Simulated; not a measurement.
Results of a calculation; reference values are marked as such.
Ionisation of Fm, [Rn] 5f12 7s2, to Fm+, [Rn] 5f12 7s1, under several functionals. Scalar-relativistic Kohn-Sham, spin-polarised, spherical densities, point nucleus; open shells are filled with parallel spins first (spin-orbit coupling, left out, can overturn this in heavy ions); a radial shooting solver on a logarithmic mesh with Libxc functionals.

functional,E(Fm) (hartree),Exc (hartree),IE (eV),-e(HOMO) (eV),<r> HOMO (bohr),IE error (eV)
BLYP,-34735.0879,-552.3151,6.566,3.938,3.855,+0.066
HCTH/407,-34750.6703,-568.6064,6.860,3.986,3.937,+0.360
PBEsol,-34725.6031,-542.9861,6.473,4.036,3.847,-0.027
RPBE,-34734.6020,-551.8996,6.411,3.917,3.905,-0.089
Wu-Cohen GGA,-34731.6400,-548.9322,6.403,4.031,3.834,-0.097
revPBE,-34734.3493,-551.6453,6.382,3.932,3.889,-0.118

NIST Atomic Spectra Database: 6.5 eV (semi-empirical). Closest: PBEsol. The Delta-SCF values span 0.48 eV, the total energies 25.07 hartree. The highest occupied level is 7s. Open shells are spherical and high-spin; term and fine-structure splittings are not resolved. Spin-orbit splitting is averaged out at the scalar-relativistic level.

Timing: 12 timed runs behind this needed 0.63 to 0.96 s of wall time each (median 0.67 s), on one thread (processor not recorded).
